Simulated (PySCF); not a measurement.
## What went wrong, or what changed?

The sound run of [Ac(NH3)]3+ (singlet) uses PySCF 2.14.0, RKS B3LYP, Ac Stuttgart RSC 1997 with ECP60, N def2-SVP, H def2-SVP; non-relativistic Hamiltonian with scalar-relativistic core potentials where named; density fitting; no spin-orbit coupling, grid (50, 194), threshold 1e-8 and 55 cycles at the relaxed geometry:
```xyz
5

Ac    0.0000    0.0000   -0.1484
N     0.0000    0.0000    2.4225
H     0.9376    0.0000    2.8813
H    -0.4688    0.8120    2.8813
H    -0.4688   -0.8120    2.8813
```
This run, with dm0 from free metal ions and neutral atoms, differs:

```python
mol = gto.M(atom='''
Ac     0.00000    -0.00000    -0.14841
N     -0.00000     0.00000     2.42246
H      0.32519     0.00001     0.90242
H     -0.46882     0.81196     2.88131
H     -0.46876    -0.81199     2.88131''',
    basis={'Ac': 'Stuttgart RSC 1997', 'N': 'def2-SVP', 'H': 'def2-SVP'},
    ecp={'Ac': 'Stuttgart RSC 1997'},
    charge=3, spin=0)
mf = dft.RKS(mol, xc='B3LYP')
mf.grids.atom_grid = (50, 194)  # f atoms: unpruned, at least (60, 302)
mf = mf.density_fit()  # fitting sets: Ac AutoAux, N def2-universal-JKFIT, H def2-universal-JKFIT
mf.conv_tol = 1e-08; mf.max_cycle = 92
mf.kernel(dm0)
mf.nuc_grad_method().kernel()
```

Task: What was changed, and how did it end?

Result: One atom was put far too close to the first. It converged in 17 cycles, 22.613 eV from the sound run, largest force component 60.15 eV/Å. The cycle limit differs too. These settings are unsound on purpose: the numbers aren't the compound's.
```
init E= -423.444225588014
cycle= 1 E= -427.171726661452  delta_E= -3.73  |g|= 3.36  |ddm|= 4.26
cycle= 2 E= -412.521833168985  delta_E= 14.6  |g|= 3.91  |ddm|= 9.83
cycle= 3 E= -428.140490880125  delta_E= -15.6  |g|= 2.76  |ddm|= 9.99
cycle= 4 E= -428.043266318792  delta_E= 0.0972  |g|= 2.77  |ddm|= 2.79
cycle= 5 E= -428.313026272733  delta_E= -0.27  |g|= 2.59  |ddm|= 0.548
...
cycle= 15 E= -430.178016059798  delta_E= -2.13e-06  |g|= 0.000254  |ddm|= 0.0146
cycle= 16 E= -430.17801608166  delta_E= -2.19e-08  |g|= 3.94e-05  |ddm|= 0.000441
cycle= 17 E= -430.178016082758  delta_E= -1.1e-09  |g|= 4.48e-06  |ddm|= 0.000312
Extra cycle  E= -430.178016082763  delta_E= -5.06e-12  |g|= 5.33e-06  |ddm|= 2.03e-05
converged SCF energy = -430.178016082763
```

Run from Python with OMP_NUM_THREADS=2; the lines above give its settings.
It took 6.3 s on 2 threads of Arm Neoverse V1 (shared host).
